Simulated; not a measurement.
Gas-phase electronic energies from the program, PBE0-D4/def2-TZVP geometries. CBS: MP2 limit from def2 TZ/QZ plus the TZ coupled-cluster correction, frozen cores. This one scheme is used for every species. DFT in def2-TZVPP. Each species was taken in one conformer, which may not be the lowest. Close contacts that the SMILES don't draw, and that count in the energies: Cl···Al 2.70 Å in `[NH2][AlH][CH2]Cl`.

`[NH2][AlH][CH]([SiH3])Cl` + `OB(O)O` → `OB(O)O[SiH3]` + `[NH2][AlH][CH2]Cl`  (ligand exchange at the Si–C bond)

```json
{"species": "`[NH2][AlH][CH]([SiH3])Cl`", "PBE-D4 energy (Eh)": "-1088.69955"}
{"species": "`OB(O)O`", "PBE-D4 energy (Eh)": "-252.33267"}
{"species": "`OB(O)O[SiH3]`", "PBE-D4 energy (Eh)": "-542.91140"}
{"species": "`[NH2][AlH][CH2]Cl`", "PBE-D4 energy (Eh)": "-798.14844"}
```

(1) Work out ΔE.

Largest T1 diagnostic among the species: 0.012.

## Answers

(1) ΔE = (-542.91140) + (-798.14844) − (-1088.69955) − (-252.33267) = -0.02762 Eh = -72.5 kJ/mol. CCSD(T)/CBS gives -85.5 kJ/mol.

In def2-TZVPP, CCSD(T) changes the Hartree–Fock value by +23.5 kJ/mol (the triples alone add +3.2 kJ/mol) and MP2 changes it by +24.0 kJ/mol. The D4 term adds +6.0 kJ/mol with B3LYP and +3.2 kJ/mol with PBE0; it sums over pairs of atoms, weighted by their polarisabilities, and B3LYP, whose exchange is more repulsive, gets the larger term. From PBE to PBE0 (25 % exact exchange), in def2-TZVPP and without D4, ΔE moves by −4.1 kJ/mol.

B3LYP here is the variant with VWN-RPA as its local correlation; programs differ in this.

Wall-clock times of runs on species here (7 to 12 atoms): PBE-D4/def2-TZVPP single point (4 runs), 1.2 to 3.4 s each; PBE0-D4/def2-TZVP vibrational analysis (2 runs), 1.9 to 2.6 min each. They ran on 2 to 4 threads of various AMD EPYC and Arm Neoverse processors. The hosts were shared with other jobs. The program was a development build.
